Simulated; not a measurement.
Results of a calculation; reference values are marked as such.
Neutral darmstadtium inside a hard spherical wall (all orbitals vanish at R), configuration held at [Rn] 5f14 6d9 7s1 and not refilled when levels cross. Code: a radial shooting solver on a logarithmic mesh with Libxc functionals. Model: scalar-relativistic Kohn-Sham, PBE, spin-polarised, spherical densities, point nucleus; open shells are filled with parallel spins first (spin-orbit coupling, left out, can overturn this in heavy ions). Eigenvalues in eV for spin up, with the zero of energy where the potential of the charges vanishes at infinity; a dash marks a level that is unbound or too diffuse for the functional's potential to be trusted. A positive occupied level is held by the wall or, in an anion where self-interaction has pushed it up, behind a barrier. The pressure on the wall is -dE/dV.

R (bohr)  E (hartree)  kinetic (hartree)    e(5f)    e(6p)   e(7s)   e(6d)  e(7p, empty)  e(7d, empty)  pressure (GPa)
free      -44801.6875          59344.698  -55.616  -52.825  -8.555  -6.083             -             -               0
20        -44801.6875          59344.698  -55.616  -52.825  -8.555  -6.083             -             -        < 0.0001
15        -44801.6875          59344.698  -55.616  -52.825  -8.555  -6.083        -1.049         1.438        < 0.0001
12        -44801.6875          59344.698  -55.615  -52.825  -8.554  -6.082        -1.017         2.077        0.000111
10        -44801.6874          59344.699  -55.607  -52.817  -8.549  -6.076        -0.921         2.949         0.00250
6         -44801.6663          59344.864  -54.845  -52.084  -7.947  -5.434         1.137        10.299            1.98
5         -44801.5959          59345.309  -53.352  -50.683  -6.649  -4.191         4.015        17.171            12.8
3         -44799.3246          59355.763  -35.988  -35.524  15.436  11.914        41.559        78.689            1130
2.5       -44795.3604          59372.625  -20.376  -22.064  43.858  29.201        84.264        136.34            4990
1.5       -44719.5978          59663.605   100.43   119.91  380.76  218.50        507.07        626.96          270000

Time and hardware: 10 timed runs behind this took 0.35 to 0.43 s of wall time each (median 0.41 s), on one thread (processor not recorded).
